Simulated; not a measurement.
# Molecular dynamics of ZrS$_{2}$

Input:

```yaml
crystal:
  lattice:
    - [7.36, 0.0, 0.0]
    - [-3.68, 6.373947, 0.0]
    - [0.0, 0.0, 13.9]
  atoms:
    - { symbol: Zr, position: [0.0, 0.0, 0.17625897] }
    - { symbol: S, position: [0.33333333, 0.16666667, 0.28057552] }
    - { symbol: S, position: [0.16666667, 0.33333333, 0.07194242] }
    - { symbol: Zr, position: [0.0, 0.5, 0.17625897] }
    - { symbol: S, position: [0.33333333, 0.66666667, 0.28057552] }
    - { symbol: S, position: [0.16666667, 0.83333333, 0.07194242] }
    - { symbol: Zr, position: [0.5, 0.0, 0.17625897] }
    - { symbol: S, position: [0.83333333, 0.16666667, 0.28057552] }
    - { symbol: S, position: [0.66666667, 0.33333333, 0.07194242] }
    - { symbol: Zr, position: [0.5, 0.5, 0.17625897] }
    - { symbol: S, position: [0.83333333, 0.66666667, 0.28057552] }
    - { symbol: S, position: [0.66666667, 0.83333333, 0.07194242] }
basis:
  ecutwfc: 420.0
kpoints:
  mp_grid: { grid: [2, 2, 1] }
hamiltonian:
  xc: pbe
scf:
  occupations: { method: fermi_dirac, width: 0.02 }
  lower_state_search: "off"
md:
  timestep: 2
  n_steps: 150
  ensemble: nvt_nose_hoover
  temperature: 900.0
  initial_velocities: maxwell_boltzmann
  seed: 854672
  nose_hoover: { tau: 200.0, chain_length: 3 }
```

Command:

```bash
$ dft run input.yaml --threads 1 --pin off --max-ram 3072MiB --backend cpu --events-out ev --progress --plain --runs-dir out
```

It starts from a relaxed structure.

Output, in part (step lines):

```
md step     0: t =     0.00 fs  T =   900.0 K  F+E_penalty+E_count = -23970.30459586 eV  E_kin = 1.279674 eV  conserved = -23969.02492187 eV  (9 SCF iters)
md step     1: t =     2.00 fs  T =   892.4 K  F+E_penalty+E_count = -23970.29379440 eV  E_kin = 1.268903 eV  conserved = -23969.02489177 eV  (8 SCF iters)
md step     2: t =     4.00 fs  T =   869.9 K  F+E_penalty+E_count = -23970.26162809 eV  E_kin = 1.236821 eV  conserved = -23969.02481070 eV  (8 SCF iters)
md step     3: t =     6.00 fs  T =   833.2 K  F+E_penalty+E_count = -23970.20942144 eV  E_kin = 1.184753 eV  conserved = -23969.02468258 eV  (8 SCF iters)
md step     4: t =     8.00 fs  T =   784.0 K  F+E_penalty+E_count = -23970.13927684 eV  E_kin = 1.114808 eV  conserved = -23969.02451144 eV  (8 SCF iters)
md step     5: t =    10.00 fs  T =   724.3 K  F+E_penalty+E_count = -23970.05400270 eV  E_kin = 1.029797 eV  conserved = -23969.02430201 eV  (5 SCF iters)
md step     6: t =    12.00 fs  T =   656.3 K  F+E_penalty+E_count = -23969.95702606 eV  E_kin = 0.933150 eV  conserved = -23969.02406080 eV  (3 SCF iters)
md step     7: t =    14.00 fs  T =   582.9 K  F+E_penalty+E_count = -23969.85228396 eV  E_kin = 0.828799 eV  conserved = -23969.02379591 eV  (3 SCF iters)
[... lines left out ...]
md step   148: t =   296.00 fs  T =   801.8 K  F+E_penalty+E_count = -23969.58101498 eV  E_kin = 1.140001 eV  conserved = -23969.02297237 eV  (3 SCF iters)
md step   149: t =   298.00 fs  T =   808.6 K  F+E_penalty+E_count = -23969.58609325 eV  E_kin = 1.149670 eV  conserved = -23969.02307949 eV  (3 SCF iters)
md step   150: t =   300.00 fs  T =   812.5 K  F+E_penalty+E_count = -23969.58713370 eV  E_kin = 1.155240 eV  conserved = -23969.02319725 eV  (8 SCF iters)
```

The steps, from the saved trajectory:

```json
{"time (fs)": "0.0", "T (K)": "900", "potential energy less start (eV)": "0.000", "conserved less start (meV/atom)": "0.00"}
{"time (fs)": "10.0", "T (K)": "724", "potential energy less start (eV)": "0.251", "conserved less start (meV/atom)": "0.05"}
{"time (fs)": "20.0", "T (K)": "361", "potential energy less start (eV)": "0.769", "conserved less start (meV/atom)": "0.16"}
{"time (fs)": "30.0", "T (K)": "154", "potential energy less start (eV)": "1.065", "conserved less start (meV/atom)": "0.22"}
{"time (fs)": "40.0", "T (K)": "262", "potential energy less start (eV)": "0.913", "conserved less start (meV/atom)": "0.15"}
{"time (fs)": "50.0", "T (K)": "500", "potential energy less start (eV)": "0.581", "conserved less start (meV/atom)": "0.08"}
{"time (fs)": "60.0", "T (K)": "637", "potential energy less start (eV)": "0.397", "conserved less start (meV/atom)": "0.06"}
{"time (fs)": "70.0", "T (K)": "610", "potential energy less start (eV)": "0.450", "conserved less start (meV/atom)": "0.09"}
{"time (fs)": "80.0", "T (K)": "489", "potential energy less start (eV)": "0.636", "conserved less start (meV/atom)": "0.13"}
{"time (fs)": "90.0", "T (K)": "408", "potential energy less start (eV)": "0.764", "conserved less start (meV/atom)": "0.14"}
{"time (fs)": "100.0", "T (K)": "407", "potential energy less start (eV)": "0.779", "conserved less start (meV/atom)": "0.11"}
{"time (fs)": "110.0", "T (K)": "418", "potential energy less start (eV)": "0.778", "conserved less start (meV/atom)": "0.13"}
{"time (fs)": "120.0", "T (K)": "476", "potential energy less start (eV)": "0.714", "conserved less start (meV/atom)": "0.12"}
{"time (fs)": "130.0", "T (K)": "555", "potential energy less start (eV)": "0.625", "conserved less start (meV/atom)": "0.09"}
{"time (fs)": "140.0", "T (K)": "549", "potential energy less start (eV)": "0.660", "conserved less start (meV/atom)": "0.10"}
{"time (fs)": "150.0", "T (K)": "452", "potential energy less start (eV)": "0.824", "conserved less start (meV/atom)": "0.13"}
{"time (fs)": "160.0", "T (K)": "349", "potential energy less start (eV)": "0.992", "conserved less start (meV/atom)": "0.17"}
{"time (fs)": "170.0", "T (K)": "351", "potential energy less start (eV)": "1.008", "conserved less start (meV/atom)": "0.18"}
{"time (fs)": "180.0", "T (K)": "474", "potential energy less start (eV)": "0.855", "conserved less start (meV/atom)": "0.14"}
{"time (fs)": "190.0", "T (K)": "610", "potential energy less start (eV)": "0.694", "conserved less start (meV/atom)": "0.13"}
{"time (fs)": "200.0", "T (K)": "693", "potential energy less start (eV)": "0.613", "conserved less start (meV/atom)": "0.14"}
{"time (fs)": "210.0", "T (K)": "731", "potential energy less start (eV)": "0.596", "conserved less start (meV/atom)": "0.13"}
{"time (fs)": "220.0", "T (K)": "720", "potential energy less start (eV)": "0.649", "conserved less start (meV/atom)": "0.15"}
{"time (fs)": "230.0", "T (K)": "701", "potential energy less start (eV)": "0.710", "conserved less start (meV/atom)": "0.14"}
{"time (fs)": "240.0", "T (K)": "650", "potential energy less start (eV)": "0.812", "conserved less start (meV/atom)": "0.13"}
{"time (fs)": "250.0", "T (K)": "543", "potential energy less start (eV)": "0.990", "conserved less start (meV/atom)": "0.19"}
{"time (fs)": "260.0", "T (K)": "527", "potential energy less start (eV)": "1.033", "conserved less start (meV/atom)": "0.20"}
{"time (fs)": "270.0", "T (K)": "618", "potential energy less start (eV)": "0.923", "conserved less start (meV/atom)": "0.17"}
{"time (fs)": "280.0", "T (K)": "713", "potential energy less start (eV)": "0.812", "conserved less start (meV/atom)": "0.16"}
{"time (fs)": "290.0", "T (K)": "773", "potential energy less start (eV)": "0.750", "conserved less start (meV/atom)": "0.18"}
{"time (fs)": "300.0", "T (K)": "812", "potential energy less start (eV)": "0.717", "conserved less start (meV/atom)": "0.14"}
```

All steps were run. The conserved energy stayed within 0.22 meV per atom of its start (net change 0.14 meV per atom), so the integration is sound. The mean temperature of the second half is 33 % below the set value. A run of 0.3 ps of so small a system gives no equilibrium averages. Limits of this set-up: slab without dipole correction.

Mean squared displacements from the first frame to the last, about the centre of mass: Zr 0.03 Å², S 0.04 Å².

Last frame:

```xyz
12
Lattice="7.3600 0.0000 0.0000 -3.6800 6.3739 0.0000 0.0000 0.0000 13.9000" Properties=species:S:1:pos:R:3
Zr 0.029 0.093 2.600
S 2.108 0.990 3.960
S 0.014 2.137 1.045
Zr -2.033 3.182 2.327
S -0.015 4.065 3.984
S -1.766 5.317 0.937
Zr 3.671 -0.106 2.315
S 5.550 1.178 3.865
S 3.894 2.177 0.820
Zr 1.736 3.220 2.545
S 3.732 4.316 3.886
S 1.989 5.268 1.141
```

Time of the run: 11 min on 1 thread of Arm Neoverse V2 (shared host), peak memory 0.83 GiB.
